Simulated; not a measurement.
Isoelectronic series with 10 electrons, all held in the configuration [Ne], which need not be the ground one along the series. Method: Dirac Kohn-Sham, PBE, spin-unpolarised, spherical densities, finite nucleus; Fermi nuclear charge, rms radius of each element as measured or else 0.836 A^(1/3) + 0.57 fm; computed with a radial shooting solver on a logarithmic mesh with Libxc functionals. Total energies (hartree) and orbital eigenvalues (Ry) (* marks an orbital that is empty in some or all of the ions):

Mt99+: E (hartree) -27487.7013; 3p1/2* -1382.557; 3s1/2* -1401.587; 2p3/2 -2683.515; 2p1/2 -3387.853
Ds100+: E (hartree) -28141.6368; 3p1/2* -1417.831; 3s1/2* -1436.902; 2p3/2 -2738.152; 2p1/2 -3479.383
Rg101+: E (hartree) -28810.6659; 3p1/2* -1453.954; 3s1/2* -1473.051; 2p3/2 -2793.391; 2p1/2 -3573.484
Cn102+: E (hartree) -29494.0461; 3p1/2* -1490.948; 3s1/2* -1510.003; 2p3/2 -2849.238; 2p1/2 -3670.243
Fl104+: E (hartree) -30907.7009; 3p1/2* -1567.715; 3s1/2* -1586.507; 2p3/2 -2962.760; 2p1/2 -3872.321
Mc105+: E (hartree) -31639.7101; 3p1/2* -1607.576; 3s1/2* -1626.146; 2p3/2 -3020.439; 2p1/2 -3977.958
Lv106+: E (hartree) -32388.2641; 3p1/2* -1648.470; 3s1/2* -1666.700; 2p3/2 -3078.735; 2p1/2 -4086.841
Ts107+: E (hartree) -33155.3376; 3p1/2* -1690.460; 3s1/2* -1708.265; 2p3/2 -3137.647; 2p1/2 -4199.200
Og108+: E (hartree) -33941.1943; 3p1/2* -1733.595; 3s1/2* -1750.856; 2p3/2 -3197.179; 2p1/2 -4315.216

Cost: 9 timed runs behind this took 0.06 to 5.3 s of wall time each (median 0.06 s), on one thread of Arm Neoverse N1. The hosts were shared with other jobs.
